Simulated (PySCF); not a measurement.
Several molecules and their computed UV-vis stick spectra, shuffled. Computed with TDDFT CAM-B3LYP/def2-SVPD, vertical, gas phase, core orbitals frozen in the response in PySCF. Geometries: GFN2-xTB; one conformer of each isolated species. Triplets are in the Tamm–Dancoff approximation.

A. `C=C/C(=C\Cl)C(=O)Cl`
B. `C(/C(=O)Cl)=C(/Cl)C=C`
C. `F/C(=C/CCl)C(F)(F)F`
D. `F/C(=C\C(F)(F)F)CCl`

Lowest singlet levels (six at most, fewer where fewer were computed) with oscillator strengths:

1. 305 nm (f 0.000); 259 nm (f 0.687); 225 nm (f 0.000); 216 nm (f 0.070); 211 nm (f 0.000); 206 nm (f 0.014); T1 2.69 eV
2. 189 nm (f 0.185); 187 nm (f 0.000); 176 nm (f 0.257); 161 nm (f 0.021); 155 nm (f 0.022); 154 nm (f 0.006); T1 4.02 eV
3. 170 nm (f 0.346); 169 nm (f 0.046); 165 nm (f 0.007); 163 nm (f 0.001); 160 nm (f 0.001); 156 nm (f 0.000); T1 4.31 eV
4. 277 nm (f 0.000); 270 nm (f 0.245); 217 nm (f 0.000); 204 nm (f 0.000); 200 nm (f 0.033); 199 nm (f 0.284); T1 2.73 eV

Problem. Which spectrum belongs to which structure?

Solution. 1 = B, 2 = C, 3 = D, 4 = A.
- A: S1 at 4.47 eV, HOMO-1→LUMO (85%), HOMO-1→LUMO+1 (9%); Löwdin shares by element: HOMO carbon 74% or more (atoms not listed hold the other 26%); LUMO carbon 58% or more, oxygen 15% (atoms not listed hold the other 27%); HOMO -8.71 and LUMO -1.59 eV; point group Cs, 3 of its 6 listed states under f = 0.0005.
- B: S1 at 4.06 eV, HOMO-1→LUMO (90%); Löwdin shares by element: HOMO carbon 72% or more (atoms not listed hold the other 28%); LUMO carbon 64% or more (atoms not listed hold the other 36%); HOMO -9.09 and LUMO -1.91 eV; point group Cs, 3 of its 6 listed states under f = 0.0005.
- C: S1 at 6.55 eV, HOMO→LUMO (69%), HOMO-2→LUMO (21%); Löwdin shares by element: HOMO carbon 54% or more, chlorine 21%, fluorine 13% or more; LUMO carbon 60% or more, chlorine 15% (atoms not listed hold the other 25%); HOMO -9.84 and LUMO -0.36 eV.
- D: S1 at 7.29 eV, HOMO→LUMO (85%); Löwdin shares by element: HOMO carbon 72% or more, fluorine 11% or more (atoms not listed hold the other 17%); LUMO carbon 66% or more, fluorine 7% or more (atoms not listed hold the other 27%); HOMO -10.00 and LUMO 0.11 eV; point group Cs, 1 of its 6 listed states under f = 0.0005.

Cost: 4 timed runs behind this (TDDFT CAM-B3LYP/def2-SVPD; inputs of 12 atoms) took 22 to 97 s of wall time each, on one thread of AMD EPYC 9B45 or Arm Neoverse V1 (where recorded). Some hosts were shared with other jobs, which can slow a run.
